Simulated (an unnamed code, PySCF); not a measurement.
CI₃, SMILES I[C-](I)I, charge -1.

Geometry: B3LYP-D3(BJ)/def2-SVPD. The def2 effective core potentials stand for the cores of I; spin–orbit coupling is left out.

Estimates of the vertical detachment energy (IE) of the anion in eV. Rows of orbital energies are one-electron estimates, which approximate functionals can put far too low.

| level | IE |
|---|---|
| −ε(HOMO), −ε(LUMO), HF/def2-SVPD (PySCF) | 4.23 |
| −ε(HOMO), −ε(LUMO), PBE/def2-SVPD (PySCF) | 1.07 |
| ΔSCF, PBE0/def2-TZVPD (unnamed code), final states of multiplicity 2 | 3.46 |
| ΔSCF, PBE/def2-TZVPD (unnamed code), final states of multiplicity 2 | (withheld) |

Question: Fill in the missing entries. (The exact figures need the calculation; the answer reports its results.)

Answer: 
- ΔSCF, PBE/def2-TZVPD (unnamed code), final states of multiplicity 2, IE: 3.37

Question: What vertical singlet–triplet gap does ΔSCF give with PBE0/def2-TZVPD (unnamed code) and with PBE/def2-TZVPD (unnamed code)? (The exact figures need the calculation; the answer reports its results.)

Answer: 1.51 and 1.55 eV (triplet above singlet where positive).
